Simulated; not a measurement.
`C[N]=[W]([OH])(=[N]C)[O]C` from Hartree–Fock to CCSD(T)

```xyz
18

C     1.449   -2.328   -0.998
N     0.832   -1.523   -0.008
W     0.136   -0.166    0.855
O     0.986   -0.017    2.567
N     0.415    1.333   -0.008
C     0.895    2.252   -0.975
O    -1.731   -0.429    0.991
C    -2.868    0.300    0.619
H     0.738   -3.050   -1.414
H     1.846   -1.727   -1.824
H     2.282   -2.895   -0.567
H     1.495   -0.753    2.912
H     0.066    2.825   -1.404
H     1.589    2.966   -0.518
H     1.416    1.747   -1.796
H    -2.618    1.334    0.363
H    -3.347   -0.172   -0.245
H    -3.580    0.303    1.450
```

Total charge 0; spin multiplicity 1. Correlated methods include outer-core shells of W, which these sets cover unevenly. W takes the def2 core potential. The structure was optimised at the PBE0-D4/def2-TZVP level. It is one conformer, not always the lowest. Frozen core, restricted reference.

```tsv
basis	HF (Eh)	MP2 corr.	CCSD corr.	(T)	CCSD(T) total
def2-SVP	-444.20103	?	-1.53142	?	?
def2-TZVPP	-444.68327	-1.94303	?	-0.09846	?
def2-QZVPP	?	-2.10079	–	–	–
```

(1) Fill in the withheld values. (Best estimate.)

Answers

(1) The program gave: def2-SVP MP2 corr.: -1.53243; def2-SVP (T): -0.06435; def2-SVP CCSD(T) total: -445.79680; def2-TZVPP CCSD corr.: -1.91763; def2-TZVPP CCSD(T) total: -446.69936; def2-QZVPP HF (Eh): -444.70209.

Wall times of runs on this molecule (18 atoms): PBE0-D4/def2-SVP single point, 3.4 s on 4 threads; CCSD(T)/def2-SVP single point, 6.5 s on one NVIDIA H100 GPU, with 4 threads; MP2/def2-QZVPP single point, 13 s on one NVIDIA H100 GPU, with 4 threads; PBE0-D4/def2-TZVP relaxation, 63 s on one NVIDIA H100 GPU, with 4 threads. The processor was AMD EPYC 7R13. The hosts and some GPUs were shared with other jobs. The program was a development build.
